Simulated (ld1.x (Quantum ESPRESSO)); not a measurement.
## Configuration tests for Nb (Z = 41) (ultrasoft)

ld1.x (Quantum ESPRESSO) 7.5 input, shortened:

```
&input
   title='Nb', zed=41., rel=2, dft='PZ', iswitch=3,
   config='[Kr] 4d4 5s0.75 5p0', rel_dist='average'
 /
 &inputp
   pseudotype=3, tm=.true., lloc=-1, rcloc=1.60,
   nlcc=.false.,
   which_augfun='PSQ', rmatch_augfun_nc=.true.
 /
6
4S  1  0   2.00   0.00  1.60  1.75  0.0
5S  2  0   0.75   0.00  1.60  1.75  0.0
4P  2  1   6.00   0.00  2.05  2.75  0.0
5P  3  1   0.00   0.00  2.05  2.75  0.0
4D  3  2   4.00   0.00  1.60  2.20  0.0
4D  3  2   0.00   0.10  1.60  2.20  0.0
 &test
   configts(1)='4s2 4p6 4d4 5s0.75 5p0'
 /
```

Open shells are filled in proportion to 2j + 1 (rel_dist='average').

Energies are relative to the spin-unpolarised reference configuration 4s2 4p6 4d4 5s0.75 5p0; without spin polarisation the order of configurations can differ from experiment.

Its overlap operator is not positive definite in a basis up to 400 Ry (lowest eigenvalue s -0.21), so the file is unfit for use: the generalised eigenproblem breaks down once the basis is large enough, and its test numbers describe a broken file.

```
valence configuration  charge  ΔE all-electron (eV)  error AE − PS (meV)
  4s2 4p6 4d4 5s1 5p0       0                -1.214                  0.0
  4s2 4p6 4d4 5s0 5p0      +1                 5.702                 -1.5
  4s2 4p6 4d3 5s0 5p0      +2                19.978                 +0.8
  4s2 4p6 4d3 5s1 5p0      +1                 5.995                 -5.0
  4s2 4p6 4d5 5s0 5p0       0                 0.108                 -4.6
  4s1 4p6 4d4 5s1 5p0      +1                62.895                  -38
  4s2 4p6 4d4 5s0 5p1       0                 1.832                 -0.3
```

Levels in the configuration 4s2 4p6 4d3 5s1 5p0:

```csv
level,all-electron (eV),pseudo (eV)
4s j=1/2,-67.871,-67.814
4p j=1/2,-45.384,-45.332
4p j=3/2,-43.220,-43.175
4d j=3/2,-11.720,-11.729
4d j=5/2,-11.532,-11.542
5s j=1/2,-10.796,-10.788
```

The ghost test of this file was not conclusive.

Cost: the run behind this needed 2.8 s of wall time on one thread (processor not recorded).
